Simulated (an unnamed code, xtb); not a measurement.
System: HgH, net charge 0, doublet state. SMILES: [HgH]

Atoms: Hg1, H2. Bonds: Hg1-H2.

Optimised bond lengths (Å) and angles (degrees) at several levels: GFN-FF with xtb; SVWN5/def2-TZVP with the unnamed code; r2SCAN/def2-TZVP with the unnamed code; B3LYP-D3(BJ)/def2-TZVP with the unnamed code; PBE0/def2-TZVP with the unnamed code; wB97X-V/def2-TZVP with the unnamed code; MP2/def2-TZVP with the unnamed code.

```
coordinate  GFN-FF  SVWN5/def2-TZVP  r2SCAN/def2-TZVP  B3LYP-D3(BJ)/def2-TZVP  PBE0/def2-TZVP  wB97X-V/def2-TZVP  MP2/def2-TZVP
----------  ------  ---------------  ----------------  ----------------------  --------------  -----------------  -------------
Hg1-H2       1.674            1.758             1.768                   1.797           1.765         (withheld)          1.738
```

Complete the blanks.


- Hg1-H2, wB97X-V/def2-TZVP: 1.746
